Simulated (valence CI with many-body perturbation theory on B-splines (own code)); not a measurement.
## Level structure of Cn70+

Computed by configuration interaction combined with many-body perturbation theory (CI+MBPT): six valence electrons over a frozen Dirac-Fock core [Kr], radial functions for each j: 7 s, 7 p, 8 d, 6 f, 4 g, 1 h, with the one-electron correlation potential Σ1 (screened to all orders), the two-electron term Σ2, the three-electron term Σ3, Breit, model QED; selected single and double excitations, second order for the rest, scaled by the run's own slope (own B-spline code, finite nucleus).

No measured spectrum was set against this ion. As an estimate, large intervals hold to a few tenths of a per cent, small ones and those within an open d or f shell to about a per cent. Among the levels kept, up to 480 cm⁻¹ of a level comes from second order outside the variational space, and about a tenth of that is noise between levels of different J, which matters for small intervals. The list stops below the first excitations out of the core. Only levels of the ground parity were solved; by the run's estimate the other parity begins above the list, which can be wrong where configurations are misplaced. The start configuration was taken from a lighter ion of the sequence.

Levels 1 to 15 of 15, with energies above the lowest level, (4d3/2^4 4d5/2^2) J=4. "Leading %" is the weight of the configuration and term that name the level; weights of strongly mixed levels are sums over their largest components and can fall short, and the name can then belong to a minority configuration. In the jj column 3d3/2^4 stands for four electrons in 3d with j = 3/2. Lifetimes count E1, E2, E3, M1 and M2 decay at the calculated energies, and are blank where another channel may lead or the interval is too uncertain; long ones can be off by a factor of two.

| No. | Configuration | Term | J | E (cm⁻¹) | Leading % | Lifetime | Second component | g | Leading jj |
| --- | --- | --- | --- | --- | --- | --- | --- | --- | --- |
| 1 | 4d⁶ | ³F | 4 | 0 | 43 |  | 22 % 4d⁶ ⁵D | 1.202 | 4d3/2^4 4d5/2^2 (99 %) |
| 2 | 4d⁶ | ³P | 2 | 45038 | 34 | 58.4 s | 23 % 4d⁶ ³D | 1.211 | 4d3/2^4 4d5/2^2 (99 %) |
| 3 | 4d⁶ | ³P | 0 | 160550 | 60 | 134 ms | 31 % 4d⁶ ¹S |  | 4d3/2^4 4d5/2^2 (99 %) |
| 4 | 4d⁶ | ⁵D | 3 | 1211600 | 51 | 23.2 ns | 31 % 4d⁶ ³F | 1.294 | 4d3/2^3 4d5/2^3 (99 %) |
| 5 | 4d⁶ | ⁵D | 4 | 1212800 | 47 | 27.0 ns | 23 % 4d⁶ ³H | 1.185 | 4d3/2^3 4d5/2^3 (99 %) |
| 6 | 4d⁶ | ⁵D | 1 | 1239800 | 38 | 19.7 ns | 32 % 4d⁶ ³P | 1.188 | 4d3/2^3 4d5/2^3 (99 %) |
| 7 | 4d⁶ | ³G | 5 | 1259500 | 63 | 124 ns | 37 % 4d⁶ ³H | 1.126 | 4d3/2^3 4d5/2^3 (100 %) |
| 8 | 4d⁶ | ³H | 6 | 1262200 | 62 | 97.5 μs | 38 % 4d⁶ ¹I | 1.091 | 4d3/2^3 4d5/2^3 (100 %) |
| 9 | 4d⁶ | ³F | 2 | 1299100 | 46 | 43.7 ns | 28 % 4d⁶ ³P | 1.012 | 4d3/2^3 4d5/2^3 (99 %) |
| 10 | 4d⁶ | ³D | 3 | 1309200 | 35 | 79.1 ns | 23 % 4d⁶ ³G | 1.069 | 4d3/2^3 4d5/2^3 (99 %) |
| 11 | 4d⁶ | ³P | 0 | 1350300 | 50 |  | 44 % 4d⁶ ¹S |  | 4d3/2^3 4d5/2^3 (99 %) |
| 12 | 4d⁶ | ³P | 1 | 1388100 | 76 | 54.5 ns | 19 % 4d⁶ ³D | 1.300 | 4d3/2^3 4d5/2^3 (99 %) |
| 13 | 4d⁶ | ¹G | 4 | 1390700 | 51 | 2.01 μs | 25 % 4d⁶ ³F | 1.049 | 4d3/2^3 4d5/2^3 (99 %) |
| 14 | 4d⁶ | ³F | 3 | 1395100 | 59 | 126 ns | 36 % 4d⁶ ¹F | 1.052 | 4d3/2^3 4d5/2^3 (100 %) |
| 15 | 4d⁶ | ¹D | 2 | 1399000 | 33 | 390 ns | 26 % 4d⁶ ³P | 1.115 | 4d3/2^3 4d5/2^3 (99 %) |

The ionisation energy to 4d⁵ ²D5/2 of the next ion comes out as 5234.8 eV. All 15 levels together are meant to be complete up to 2063500 cm⁻¹.

Cost: the calculation behind this took 15 min of wall time on one thread of Intel Xeon at 2.3 GHz. The host was shared with other jobs.
